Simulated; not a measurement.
The gradient vanishes at this geometry of [HfOF]+ (point group C∞v).

```xyz
3

Hf     0.0000     0.0000     0.0814
O      0.0000     0.0000     1.8317
F      0.0000     0.0000    -1.9131
```
Charge +1, spin multiplicity 1.

### Question
Is this stationary point a minimum or a saddle point for PBE/def2-TZVP with def2 ECPs, restricted? Give the evidence from the Hessian.

### Answer
Saddle of order 2, 244i, 244i cm⁻¹. Vibrational wavenumbers (cm⁻¹): 244i, 244i, 590, 942. The lowest imaginary mode moves mainly O2, F3. Stepping along it and relaxing lowers the energy by 41.0 kcal/mol: the bonds are kept, in a shape that is bent, 104° (that point against this one: F–Hf 1.87 against 1.99 Å; sorted bond angles differing by up to 76°), and the point group is then Cs (minimum). Spin–orbit coupling is left out, which matters for heavy atoms.
